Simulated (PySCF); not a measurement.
Species: C7H9O2P.
Numbering: `[CH2:1]=[CH:2][C:3]1=[C:4]([CH3:5])[P@:6]1(=[O:7])[C:8]([CH3:9])=[O:10]` (hydrogens: H11, H12 on C1; H13 on C2; H14, H15, H16 on C5; H17, H18, H19 on C9)

The same species was optimised twice, with GFN2-xTB and with PBE0-D3(BJ)/def2-SVP (PySCF), and the same property calculations (PySCF, gas phase) were run on both structures.

```csv
coordinate,GFN2-xTB,PBE0-D3(BJ)/def2-SVP,change
C4–P6 (Å),1.814,1.762,-0.052
C3–P6 (Å),1.809,1.763,-0.046
P6–C8 (Å),1.863,1.887,+0.024
P6=O7 (Å),1.474,1.496,+0.022
C2–C3 (Å),1.425,1.444,+0.019
C1=C2 (Å),1.330,1.339,+0.009
C8–C9 (Å),1.485,1.494,+0.009
C4–C5 (Å),1.469,1.475,+0.006
C8=O10 (Å),1.196,1.201,+0.005
C3=C4 (Å),1.347,1.348,+0.001
C4–P6–O7 (°),125.8,132.2,+6.4
C3–P6–O7 (°),126.4,132.0,+5.6
O7–P6–C8 (°),118.0,112.7,-5.3
P6–C8–C9 (°),111.0,115.2,+4.2
C2–C3–P6 (°),147.8,151.1,+3.3
C9–C8–O10 (°),128.3,125.8,-2.5
C2–C3–C4 (°),143.8,141.4,-2.4
C3–P6–C8 (°),111.3,109.3,-2.0
C1–C2–C3–C4 (°),-178,-178,0
C4–P6–C8–C9 (°),156,161,+5
```

Rotational constants: A = 1384, B = 873.6, C = 773.0 MHz (GFN2-xTB) against A = 1375, B = 868.9, C = 771.7 MHz (PBE0-D3(BJ)/def2-SVP). Point groups within 0.08 Å: C1 and C1.

On the GFN2-xTB structure: HOMO (eV) -7.11 [PBE0/pcSseg-1]; LUMO (eV) -1.71 [PBE0/pcSseg-1]; dipole (D) 1.86 [PBE0/pcSseg-1]; GIAO shielding of C1 (ppm) 49.8 [PBE0/pcSseg-1]; GIAO shielding of C2 (ppm) 58.4 [PBE0/pcSseg-1]; GIAO shielding of C3 (ppm) 30.6 [PBE0/pcSseg-1]; GIAO shielding of C4 (ppm) 25.7 [PBE0/pcSseg-1]; GIAO shielding of C5 (ppm) 171.5 [PBE0/pcSseg-1]; GIAO shielding of P6 (ppm) 427.2 [PBE0/pcSseg-1]; GIAO shielding of O7 (ppm) 279.0 [PBE0/pcSseg-1]; GIAO shielding of C8 (ppm) -32.8 [PBE0/pcSseg-1].

Task: What do these properties become on the PBE0-D3(BJ)/def2-SVP structure?

Result: 
```tsv
property	level	on GFN2-xTB	on PBE0-D3(BJ)/def2-SVP	change
HOMO (eV)	PBE0/pcSseg-1	-7.11	-7.09	+0.02
LUMO (eV)	PBE0/pcSseg-1	-1.71	-1.69	+0.02
dipole (D)	PBE0/pcSseg-1	1.86	2.30	+0.44
energy, GFN2-xTB geometry as zero (kcal/mol)	PBE0/pcSseg-1	0.0	-3.8	-3.8
GIAO shielding of C1 (ppm)	PBE0/pcSseg-1	49.8	46.0	-3.8
GIAO shielding of C2 (ppm)	PBE0/pcSseg-1	58.4	54.9	-3.5
GIAO shielding of C3 (ppm)	PBE0/pcSseg-1	30.6	30.9	+0.3
GIAO shielding of C4 (ppm)	PBE0/pcSseg-1	25.7	27.6	+1.9
GIAO shielding of C5 (ppm)	PBE0/pcSseg-1	171.5	170.3	-1.2
GIAO shielding of P6 (ppm)	PBE0/pcSseg-1	427.2	413.8	-13.4
GIAO shielding of O7 (ppm)	PBE0/pcSseg-1	279.0	265.6	-13.4
GIAO shielding of C8 (ppm)	PBE0/pcSseg-1	-32.8	-37.1	-4.3
```

The heavy atoms differ by 0.069 Å rms after alignment. Among bonds between heavy atoms C4–P6 changes most (-0.052 Å). Changes are differences of the printed values. Neither structure is proved a minimum here.

Shape of the structure used: `[CH2:1]=[CH:2][C:3]1=[C:4]([CH3:5])[P@:6]1(=[O:7])[C:8]([CH3:9])=[O:10]`: C1–C2–C3–C4 -178°, C4–P6–C8–C9 161°.

Wall time of the runs with 19 atoms in the input: PBE0/pcSseg-1 NMR shielding (2 runs), 48 to 49 s each; PBE0-D3(BJ)/def2-SVP geometry optimisation, 3.7 min. They ran on one thread of Arm Neoverse V1. The times give a sense of scale, and aren't a controlled comparison. The hosts were shared, so the times are rough.
